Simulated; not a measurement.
Isolated molecules relaxed with PBE0-D4/def2-TZVP; ΔE leaves out vibrations. CCSD(T)/CBS is the MP2 limit (def2-TZVPP, def2-QZVPP) plus CCSD(T) − MP2 in def2-TZVPP, frozen cores. This one scheme is used for every species. Each species was taken in one conformer, which may not be the lowest.

Consider the ligand exchange at the Si–O bond: `CO[SiH2][SiH2]N` + CH₃SH → `CS[SiH2][SiH2]N` + CH₃OH.

`CO[SiH2][SiH2]N`:

Cartesian coordinates in Å:
```
C -1.749 0.577 -1.146
O -0.614 1.412 -1.117
Si 0.901 0.834 -0.824
Si 1.101 -0.165 1.294
N 0.117 -1.589 1.330
H -2.632 1.206 -1.273
H -1.702 -0.128 -1.985
H -1.855 0.004 -0.217
H 1.816 1.997 -0.948
H 1.274 -0.179 -1.862
H 2.559 -0.383 1.571
H 0.599 0.736 2.368
H -0.042 -2.050 2.212
H 0.228 -2.272 0.597
```

CH₃SH:

Z-matrix (Å, degrees):
```
C
S 1 1.806
H 1 1.089 2 111.5
H 1 1.089 2 111.5 3 -123.8
H 1 1.090 2 106.2 3 118.1
H 2 1.342 1 97.1 3 61.9
```

`CS[SiH2][SiH2]N`:

Cartesian coordinates in Å:
```
C 0.175 -1.472 1.633
S -1.154 -0.235 1.655
Si -0.127 1.406 0.738
Si 0.499 0.737 -1.420
N -0.839 -0.184 -1.971
H -0.232 -2.380 2.078
H 0.496 -1.693 0.614
H 1.027 -1.140 2.225
H 1.044 1.819 1.564
H -1.122 2.510 0.720
H 0.747 1.900 -2.318
H 1.796 -0.008 -1.354
H -1.440 -0.629 -1.295
H -0.870 -0.632 -2.870
```

CH₃OH:

Cartesian coordinates in Å:
```
C 0.248 -0.174 -0.187
O -0.936 0.558 0.031
H 0.309 -0.371 -1.258
H 0.247 -1.138 0.336
H 1.145 0.384 0.108
H -1.012 0.741 0.970
```

```csv
species,CCSD(T)/def2-TZVPP energy (Eh)
`CO[SiH2][SiH2]N`,-751.40400
CH₃SH,-438.16519
`CS[SiH2][SiH2]N`,-1074.00488
CH₃OH,-115.55534
```

Task: Work out ΔE.

Result: ΔE = (-1074.00488) + (-115.55534) − (-751.40400) − (-438.16519) = 0.00897 Eh = +23.6 kJ/mol. CCSD(T)/CBS gives +18.2 kJ/mol.

Largest T1 diagnostic among the species: 0.011.

In def2-TZVPP, CCSD(T) changes the Hartree–Fock value by −17.8 kJ/mol (the triples alone add −3.6 kJ/mol) and MP2 changes it by −22.1 kJ/mol. The D4 term adds −7.6 kJ/mol with B3LYP and −4.1 kJ/mol with PBE0; it sums over pairs of atoms, weighted by their polarisabilities, and B3LYP, whose exchange is more repulsive, gets the larger term.

B3LYP here is the variant with VWN-RPA as its local correlation; programs differ in this.

Wall-clock times of runs on species here (6 to 14 atoms): PBE0-D4/def2-TZVPP single point (4 runs), 0.35 to 3.3 s each on 2 to 4 threads, plus one NVIDIA H100 GPU for one of the runs; MP2/def2-QZVPP single point (2 runs), 6.5 to 26 s each on 2 to 4 threads, plus one NVIDIA H100 GPU for one of the runs; PBE0-D4/def2-TZVP vibrational analysis (2 runs), 7.5 to 29 s each on 2 to 4 threads; CCSD(T)/def2-QZVPP single point (2 runs), 14 to 87 s each on 2 to 4 threads. They ran on various AMD EPYC and Intel Xeon processors (where recorded). Some hosts and some GPUs were shared, and the program was a development build.
